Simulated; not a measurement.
`[SiH3][O][GeH3]` + `[OH][SnH]([F])[F]` → `[F][SnH]([F])[O][SiH3]` + `[OH][GeH3]` at 600 K and 1 bar (ligand exchange at the Si–O bond).

Program: an electronic-structure code. Geometries: PBE0-D4/def2-TZVP. ΔE: electronic, gas phase. CCSD(T)/CBS is the MP2 limit (def2-TZVPP, def2-QZVPP) plus CCSD(T) − MP2 in def2-TZVPP, frozen cores. def2 core potentials past Kr. For Ge, Sn outer-core shells are correlated without core-valence functions, which leaves a few kJ/mol of doubt a bond. Scalar relativity is left out up to krypton. One conformer a species, not always the lowest.

```csv
species,CCSD(T)/CBS energy (Eh),H − E (kJ/mol),S (J/(mol·K))
`[SiH3][O][GeH3]`,-2444.01593,192.8,424.8
`[OH][SnH]([F])[F]`,-490.06891,111.7,402.9
`[F][SnH]([F])[O][SiH3]`,-780.38706,172.4,500.5
`[OH][GeH3]`,-2153.69723,132.5,324.6
```

H − E and S are ideal-gas, rigid-rotor, harmonic terms from PBE0-D4/def2-TZVP, for one conformer and one mirror image of each species. 1 Eh = 2625.50 kJ/mol, R = 8.31446 J/(mol·K).

By hand: ΔE, ΔH, ΔS and ΔG.

ΔE = (-780.38706) + (-2153.69723) − (-2444.01593) − (-490.06891) = 0.00055 Eh = 1.4 kJ/mol. Δ(H − E) = 172.4 + 132.5 − 192.8 − 111.7 = 0.4, so ΔH = 1.8 kJ/mol. ΔS = 500.5 + 324.6 − 424.8 − 402.9 = -2.6 J/(mol·K). ΔG = 1.8 − 600 × (-2.6)/1000 = 3.4 kJ/mol.

By hand: the equilibrium constant, and the temperature at which ΔG would vanish if ΔH and ΔS stayed fixed.

log₁₀ K = −ΔG/(RT ln 10) = -0.3. ΔH and −TΔS have one sign here, so there is no such temperature. One of them is within its doubt of zero, so this could turn.

TΔS isn't small against ΔH here. The sign of ΔG lies within the doubt. A doubt of 5 kJ/mol in ΔE shifts log₁₀ K by 0.4 here. Other conformers and mirror images would add mixing entropy, several J/(mol·K) or more a flexible species. Modes under 60 cm⁻¹, often nearly free rotors, make the harmonic entropy too high. These are equilibria of isolated gas molecules and say nothing of rates. Largest T1 diagnostic: 0.015 (customary marks: 0.02 for closed shells, 0.045 for open ones).

Wall times of runs on species here (6 to 9 atoms): PBE0-D4/def2-TZVPP single point (4 runs), 0.4 to 2.5 s each on 2 to 4 threads; MP2/def2-QZVPP single point (3 runs), 10 to 14 s each on 2 to 4 threads; PBE0-D4/def2-TZVP relaxation (4 runs), 2.2 to 48 s each on 2 to 4 threads; CCSD(T)/def2-QZVPP single point, 29 s on 4 threads; CCSD(T)/def2-TZVPP single point (4 runs), 2.5 to 90 s each on 2 to 4 threads; PBE0-D4/def2-TZVP vibrational analysis (4 runs), 11 to 77 s each on 2 to 4 threads. The processor was Intel Xeon 6975P-C (where recorded). Some hosts were shared, so the times are rough. The program was a development build.
